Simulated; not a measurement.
Values are calculated unless marked as measured or tabulated.
All-electron atom: Co2+ in [Ne] 3s2 3p4 3d7 4d2 (not the ground configuration).

Code: a radial shooting solver on a logarithmic mesh with Libxc functionals. Model: Dirac Kohn-Sham, RPBE, spin-unpolarised, spherical densities, point nucleus; open shells fill j = l - 1/2 first.

Energy parts (eV):
total: -37717.790
kinetic: 38289.557
electron-nucleus: -89416.576
Hartree: 14983.500
exchange-correlation: -1574.271

Orbitals (lengths in bohr, moments of r in powers of bohr; r(max) is where P^2 peaks):
| orbital | occ. | eigenvalue (eV) | <r> | <r^4> | r(max) | small-component weight |
|---|---|---|---|---|---|---|
| 1s1/2 | 2 | -7646.474 | 0.05617 | 0.00004631 | 0.03677 | 9.46e-03 |
| 2s1/2 | 2 | -946.8328 | 0.2549 | 0.01029 | 0.2129 | 1.76e-03 |
| 2p1/2 | 2 | -828.1446 | 0.2225 | 0.007546 | 0.1700 | 1.74e-03 |
| 2p3/2 | 4 | -813.2600 | 0.2256 | 0.007907 | 0.1726 | 1.72e-03 |
| 3s1/2 | 2 | -146.4087 | 0.7595 | 0.7001 | 0.6645 | 3.98e-04 |
| 3p1/2 | 2 | -110.4140 | 0.7850 | 0.8826 | 0.6669 | 3.59e-04 |
| 3p3/2 | 2 | -108.4574 | 0.7935 | 0.9201 | 0.6739 | 3.53e-04 |
| 3d3/2 | 4 | -49.5674 | 0.8785 | 1.984 | 0.6405 | 2.61e-04 |
| 3d5/2 | 3 | -49.3229 | 0.8816 | 2.012 | 0.6427 | 2.60e-04 |
| 4d3/2 | 2 | -12.0177 | 3.470 | 290.8 | 3.091 | 3.02e-05 |
| 4d5/2 | 0 | -11.9991 | 3.476 | 292.4 | 3.096 | 3.01e-05 |

The highest occupied level is 4d3/2 at -12.018 eV. The density falls to 0.001 e/bohr^3 at r = 4.79 bohr.

The calculation behind this took 0.1 s (wall time) on one thread (processor not recorded).
